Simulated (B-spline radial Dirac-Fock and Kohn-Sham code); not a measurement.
## Diagram lines of Lr⁸⁴⁺

System: the Lr⁸⁴⁺ ion, 1s2 2s2 2p6 3s2 3p6 3d1.

The run's input, task.json:

```json
{"items": [{
  "Z": 103,
  "q": 84,
  "cfg": [[1, 0, 2], [2, 0, 2], [2, 1, 6], [3, 0, 2], [3, 1, 6], [3, 2, 1]],
  "A": 266,
  "rrms": 5.9465,
  "do": ["binding"]
}]}
```

Launch: `python xray_run.py task.json out`

Level of theory: ΔSCF Dirac-Fock with Breit, self-energy and vacuum polarisation, finite nucleus, configuration average; a radial B-spline solver. A line energy is the difference of two single-hole energies; the list is a selection of electric-dipole transitions between resolved j subshells. Correlation and solid-state effects are left out.

| line | energy (eV) | wavelength (Å) |
| --- | --- | --- |
| Kβ1 | 148367.4 | 0.083566 |
| Kβ3 | 146537.7 | 0.084609 |
| Kα1 | 130874.1 | 0.094735 |
| Kα2 | 124028.2 | 0.099964 |
| Lβ3 | 25255.9 | 0.49091 |
| Lβ4 | 23426.2 | 0.52925 |
| Lη | 22133.6 | 0.56016 |
| Lℓ | 15287.8 | 0.81100 |

Values without a named source are computed, but for edge energies of neutral atoms, which are taken from tables.
